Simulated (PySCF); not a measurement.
Al(H)2(OH)(NH3) (AlH6NO), SMILES N.[OH][AlH2] (of its parts, which are bonded in the computed structure), neutral, multiplicity 1.

Geometry: B3LYP-D3(BJ)/def2-TZVP. The geometry has at least one imaginary mode, so it is a saddle point at that level.

These are IEF-PCM-B3LYP/def2-SVP (PySCF 2.14.0) values and carry that method's errors.

The values are the electrostatic part of the solvation free energy, E(continuum) − E(gas) at the gas-phase geometry, in a cavity of scaled van der Waals radii (PySCF's table); cavitation and dispersion terms are not included. A continuum can't describe solvent molecules that bind to the metal. In vacuum the orbital gap is 6.70 eV. The dipole moment in vacuum is 4.23 D.

**Question.** Estimate the values in water (ε = 78.36), toluene (ε = 2.37), acetonitrile (ε = 35.69). (Estimate from the structure and the level; the computed values follow.)

**Answer.** 
```tsv
solvent	ε	ΔG(elec) (kcal/mol)	dipole (D)	gap (eV)
water	78.36	-15.2	4.96	7.87
toluene	2.37	-7.6	4.61	7.42
acetonitrile	35.69	-14.8	4.95	7.85
```
